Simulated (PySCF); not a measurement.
Lowest empty level (eV) of eight compounds of closed-shell metals: PBE beside r2SCAN, computed with PySCF for isolated molecules in the bases named; differences from unrounded values. The eight are the first of their class met in an unordered collection, after screening for sound electronic states; none was chosen by its value. Each molecule has one DFT geometry for both levels.

```tsv
molecule	basis	r2SCAN	PBE	difference
C₃H₈OZn, SMILES [Zn]([CH](C)C)[OH]	def2-TZVP	-0.81	-1.15	-0.34
Ga(Cl)(Me)(OH) (CH4ClGaO), SMILES [OH][Ga]([CH3])[Cl]	def2-TZVP	-1.13	-1.40	-0.27
Al(F)(Cl)2(OH2) (AlCl₂FH₂O), SMILES O.[F][Al]([Cl])[Cl] (of its parts, which are bonded in the computed structure), neutral, multiplicity 1	def2-TZVP	-1.08	-1.76	-0.68
Al(H)3(HNMe2) (C2H10AlN), SMILES CNC.[AlH3] (of its parts, which are bonded in the computed structure), neutral, multiplicity 1	def2-TZVP	-0.16	-0.69	-0.53
Ga(F)3(NH3) (F3GaH3N), SMILES N.[F][Ga]([F])[F] (of its parts, which are bonded in the computed structure), neutral, multiplicity 1	def2-TZVP	-1.03	-1.65	-0.62
C₂H₈AlFSi, SMILES F[SiH2][Al]([CH3])[CH3]	def2-TZVP	-2.05	-2.28	-0.23
Ga(Cl)3(SH2) (Cl₃GaH₂S), SMILES S.[Cl][Ga]([Cl])[Cl] (of its parts, which are bonded in the computed structure), neutral, multiplicity 1	def2-TZVP	-1.84	-2.07	-0.24
CH₅GaO₃, SMILES [Ga]([O]C)([OH])[OH]	def2-TZVP	-1.43	-1.79	-0.37
```

PBE lies below r2SCAN in 8 and above it in 0 of the eight; the mean signed difference is -0.41 and the largest -0.68 eV.
